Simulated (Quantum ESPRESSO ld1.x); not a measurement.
Species: the americium ion Am94+. Configuration: 1s1 (the NIST ground configuration). All-electron calculation, non-relativistic Kohn-Sham, exchange-only KLI, spin-polarised, spherical densities, point nucleus; open shells are filled with parallel spins first; relativity is left out, which matters for an element this heavy. Program: ld1.x of Quantum ESPRESSO 7.5.

Normalised radial functions P(r) = r R(r), r in bohr:

r,1s up,1s down
0.000716,1.2387,1.2344
0.0008335,1.4260,1.4210
0.0009703,1.6387,1.6329
0.00113,1.8791,1.8725
0.001315,2.1493,2.1418
0.001519,2.4347,2.4261
0.001768,2.7680,2.7583
0.002058,3.1347,3.1239
0.002396,3.5341,3.5219
0.00279,3.9633,3.9497
0.003247,4.4175,4.4025
0.003781,4.8887,4.8724
0.004401,5.3654,5.3478
0.005124,5.8318,5.8132
0.005965,6.2678,6.2486
0.006944,6.6486,6.6293
0.008084,6.9456,6.9270
0.009336,7.1218,7.1046
0.01087,7.1676,7.1530
0.01265,7.0432,7.0325
0.01473,6.7312,6.7252
0.01715,6.2279,6.2276
0.01996,5.5489,5.5547
0.02324,4.7317,4.7430
0.02706,3.8338,3.8494
0.0315,2.9268,2.9449
0.03667,2.0849,2.1031
0.04269,1.3701,1.3864
0.04969,0.8197,0.8325
0.05785,0.4396,0.4485

1s up: eigenvalue -122791 eV, 0 radial nodes, <r> = 0.0158 bohr, 90 % of the charge inside 0.0280 bohr. 1s down (empty): eigenvalue -121177 eV, 0 radial nodes, <r> = 0.0159 bohr, 90 % of the charge inside 0.0281 bohr.

The calculation behind this took 0.56 s (wall time) on one thread (processor not recorded).
